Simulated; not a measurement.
All-electron atom: Ts3+ in [Rn] 5f14 6d(3/2: 4, 5/2: 5) 7s2 7p(1/2: 2, 3/2: 1) (not the ground configuration).

Method: Dirac Kohn-Sham, BLYP, spin-unpolarised, spherical densities, finite nucleus; Fermi nuclear charge, rms radius 6.13 fm (estimated from 0.836 A^(1/3) + 0.57 fm); computed with a radial shooting solver on a logarithmic mesh with Libxc functionals.

Energy parts (eV):
total: -1456518.32
kinetic: 2198742.68
electron-nucleus: -4139953.00
Hartree: 505699.20
exchange-correlation: -21007.20

Orbitals (lengths in bohr, moments of r in powers of bohr; <r^-3> diverges for s and p1/2; r(90%) holds 90 % of the orbital's charge):
1s1/2: occ. 2; eigenvalue (eV) -216246.6; r(90%) 0.0173; <r> 0.008990; <1/r> 209.5
2s1/2: occ. 2; eigenvalue (eV) -44975.81; r(90%) 0.0600; <r> 0.03680; <1/r> 57.21
2p1/2: occ. 2; eigenvalue (eV) -44069.71; r(90%) 0.0499; <r> 0.02800; <1/r> 58.87
2p3/2: occ. 4; eigenvalue (eV) -30040.54; r(90%) 0.0692; <r^-3> 88100; <r> 0.04237; <1/r> 30.32
3s1/2: occ. 2; eigenvalue (eV) -12209.59; r(90%) 0.147; <r> 0.09839; <1/r> 19.72
3p1/2: occ. 2; eigenvalue (eV) -11716.58; r(90%) 0.139; <r> 0.09028; <1/r> 20.01
3p3/2: occ. 4; eigenvalue (eV) -8297.628; r(90%) 0.174; <r^-3> 24490; <r> 0.1159; <1/r> 12.43
3d3/2: occ. 4; eigenvalue (eV) -7476.668; r(90%) 0.154; <r^-3> 4452; <r> 0.09850; <1/r> 12.33
3d5/2: occ. 6; eigenvalue (eV) -6928.801; r(90%) 0.162; <r^-3> 2837; <r> 0.1053; <1/r> 11.33
4s1/2: occ. 2; eigenvalue (eV) -3597.547; r(90%) 0.304; <r> 0.2113; <1/r> 8.309
4p1/2: occ. 2; eigenvalue (eV) -3344.395; r(90%) 0.300; <r> 0.2060; <1/r> 8.305
4p3/2: occ. 4; eigenvalue (eV) -2355.668; r(90%) 0.364; <r^-3> 7336; <r> 0.2522; <1/r> 5.746
4d3/2: occ. 4; eigenvalue (eV) -1952.065; r(90%) 0.359; <r^-3> 1316; <r> 0.2430; <1/r> 5.579
4d5/2: occ. 6; eigenvalue (eV) -1801.007; r(90%) 0.375; <r^-3> 805.4; <r> 0.2549; <1/r> 5.217
4f5/2: occ. 6; eigenvalue (eV) -1273.308; r(90%) 0.355; <r^-3> 222.3; <r> 0.2337; <1/r> 5.011
4f7/2: occ. 8; eigenvalue (eV) -1228.216; r(90%) 0.362; <r^-3> 199.3; <r> 0.2392; <1/r> 4.877
5s1/2: occ. 2; eigenvalue (eV) -1006.038; r(90%) 0.584; <r> 0.4149; <1/r> 3.843
5p1/2: occ. 2; eigenvalue (eV) -888.3446; r(90%) 0.594; <r> 0.4190; <1/r> 3.764
5p3/2: occ. 4; eigenvalue (eV) -595.6856; r(90%) 0.717; <r^-3> 2168; <r> 0.5071; <1/r> 2.774
5d3/2: occ. 4; eigenvalue (eV) -421.7640; r(90%) 0.763; <r^-3> 357.2; <r> 0.5306; <1/r> 2.578
5d5/2: occ. 6; eigenvalue (eV) -381.8165; r(90%) 0.798; <r^-3> 213.9; <r> 0.5555; <1/r> 2.428
5f5/2: occ. 6; eigenvalue (eV) -173.5544; r(90%) 0.923; <r^-3> 46.59; <r> 0.6195; <1/r> 2.093
5f7/2: occ. 8; eigenvalue (eV) -164.3924; r(90%) 0.944; <r^-3> 41.12; <r> 0.6339; <1/r> 2.039
6s1/2: occ. 2; eigenvalue (eV) -234.0140; r(90%) 1.15; <r> 0.8240; <1/r> 1.753
6p1/2: occ. 2; eigenvalue (eV) -188.2771; r(90%) 1.22; <r> 0.8657; <1/r> 1.653
6p3/2: occ. 4; eigenvalue (eV) -119.4004; r(90%) 1.52; <r^-3> 484.1; <r> 1.075; <1/r> 1.236
6d3/2: occ. 4; eigenvalue (eV) -63.8166; r(90%) 1.86; <r^-3> 60.06; <r> 1.285; <1/r> 1.016
6d5/2: occ. 5; eigenvalue (eV) -57.2809; r(90%) 1.98; <r^-3> 34.49; <r> 1.362; <1/r> 0.9511
7s1/2: occ. 2; eigenvalue (eV) -51.5990; r(90%) 2.55; <r> 1.804; <1/r> 0.7321
7p1/2: occ. 2; eigenvalue (eV) -39.0133; r(90%) 2.89; <r> 2.024; <1/r> 0.6450
7p3/2: occ. 1; eigenvalue (eV) -28.2630; r(90%) 3.66; <r^-3> 73.13; <r> 2.570; <1/r> 0.4899

The highest occupied level is 7p3/2 at -28.263 eV. The electron density at the nucleus is 5.553e+07 e/bohr^3.

Timing: the run behind this needed 0.28 s of wall time on one thread (processor not recorded).
